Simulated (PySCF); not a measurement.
**MP2, SCS-MP2 and SOS-MP2 from spin components**

System: dimethylether (C2H6O), singlet, at a GFN2-xTB geometry. Level: MP2/STO-3G (PySCF). Sums are taken with unrounded values, so a last digit can differ.

The PySCF input:
```python
from pyscf import gto, scf, mp

mol = gto.M(
    atom='''
C     0.000999    1.168731   -0.198484
O    -0.016288    0.002183    0.581813
C     0.009862   -1.170187   -0.189459
H    -0.021618    2.008493    0.492846
H     0.909599    1.224719   -0.811800
H    -0.872295    1.217775   -0.861658
H    -0.006410   -2.004736    0.508331
H    -0.863015   -1.230964   -0.852209
H     0.918878   -1.224019   -0.802352
''',
    basis='sto-3g',
    charge=0,
    spin=0,
    verbose=4,
)

mf = scf.RHF(mol)
mf.kernel()

pt = mp.MP2(mf)
pt.kernel()
print('E(MP2) = %.10f' % pt.e_tot)
```

It gave an SCF energy of -152.131545 Eh, a same-spin correlation energy of -0.014467 Eh and an opposite-spin one of -0.125479 Eh.

Question: Work out the MP2, SCS-MP2 (6/5 and 1/3) and SOS-MP2 (1.3 and 0) correlation and total energies.

Answer: MP2: -0.125479 + (-0.014467) = -0.139946 Eh, total -152.271491 Eh, as the program printed. SCS-MP2: 1.2 × (-0.125479) + (-0.014467)/3 = -0.155397 Eh, total -152.286942 Eh. SOS-MP2: 1.3 × (-0.125479) = -0.163123 Eh, total -152.294668 Eh. Opposite spins carry 90 % of the MP2 correlation; same-spin pairs are already kept apart by exchange.
